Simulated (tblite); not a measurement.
Give a GFN2-xTB geometry of `C[C@@H]1[CH][C@H](CF)CC1` [radical]. (Doublet state.)

```
atom  x, y, z in Å
C1     2.2989    0.2632   -0.6449
C2     1.2136   -0.4153    0.1956
C3     0.1118   -0.9908   -0.6105
C4    -1.2239   -0.6465   -0.0751
C5    -1.9469    0.3643   -0.9847
F6    -3.2208    0.5993   -0.5252
C7    -0.9136   -0.0460    1.3049
C8     0.4902    0.5436    1.1563
H9     3.0717    0.6768   -0.0012
H10    1.8706    1.0689   -1.2370
H11    2.7581   -0.4540   -1.3205
H12    1.7053   -1.2109    0.7796
H13    0.2657   -1.5580   -1.5081
H14   -1.8867   -1.5185   -0.0020
H15   -2.0443   -0.0232   -2.0036
H16   -1.4316    1.3287   -0.9972
H17   -0.9063   -0.8409    2.0517
H18   -1.6522    0.6966    1.6033
H19    0.4356    1.5343    0.7018
H20    0.9998    0.6390    2.1137
```

Any rigid rotation of these coordinates is as good. Atoms count from 1 in this order. The 5-membered ring C2–C3–C4–C7–C8 has internal angles of 103.4° to 112.6°; it is puckered, 0.15 Å rms from its mean plane, widest ring torsion 35°. C3 (carbon bonded to 2 C and H) is planar (angles 123.7°, 123.6° and 112.6°, sum 359.9°, 0.02 Å off the plane of its three neighbours). The 7 C–C bonds span 1.480 Å (C3–C4, drawn single) to 1.540 Å (C4–C5, drawn single), a spread of 0.060 Å. Of the pairs four or more bonds apart, F6···H18 is among the closest relative to their van der Waals radii: 2.65 Å, 99 % of the sum of Bondi's values.

Bonds between heavy atoms (Å): C1–C2 1.531, C2–C3 1.482, C3–C4 1.480, C4–C5 1.540, C5–F6 1.374, C4–C7 1.537, C7–C8 1.530, C2–C8 1.538.

Structure optimised with GFN2-xTB, isolated species. This method treats the open shell by occupation alone, without spin polarisation.

Point group: C1 (no symmetry element, even within 0.4 Å). Its GFN2-xTB frequencies are all real (lowest 57 cm⁻¹). Torsions: C3–C4–C5–F6 176°, C1–C2–C3–C4 -133°, C2–C3–C4–C5 109°, C3–C4–C7–C8 28°, C4–C7–C8–C2 -35°.

One conformer stands for the species.

These are computed values.

Wall time of the runs with 20 atoms in the input: GFN2-xTB harmonic vibrations run, 0.68 s; GFN2-xTB geometry optimisation, 0.71 s. They ran on one thread of Arm Neoverse V1. This isn't a like-for-like benchmark. The hosts were shared with other jobs.
